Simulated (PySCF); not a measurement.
H2AlO2 (SMILES [OH][Al+][OH]), charge +1, singlet, geometry from GFN2-xTB (such geometries of metal compounds can be far from the true shape).

Here is a job for PySCF.
```python
from pyscf import gto, scf, dft, solvent

mol = gto.Mole()
mol.atom = '''
    Al    0.001465    0.023031    0.006856
    O     1.183215    0.178497   -1.070694
    H     1.855245    0.693747   -1.530383
    O    -1.190777   -0.297418    1.035295
    H    -1.813787   -0.041783    1.724448
'''
mol.basis = '6-31g'
mol.charge = 1
mol.spin = 0
mol.verbose = 4
mol.build()

mf = dft.RKS(mol)
mf.xc = 'b3lyp'
mf = mf.PCM()
mf.with_solvent.method = 'C-PCM'
mf.with_solvent.eps = 35.688
mf.kernel()
```

Q: What is the computed total energy (B3LYP/6-31G, C-PCM(acetonitrile) in PySCF)?

A: -393.9131 Eh

Q: Estimate the nuclear repulsion energy that B3LYP/6-31G, C-PCM(acetonitrile) returns for this input.

A: 95.5163 Eh

Q: Estimate the HOMO energy that B3LYP/6-31G, C-PCM(acetonitrile) returns for this input.

A: -10.04 eV
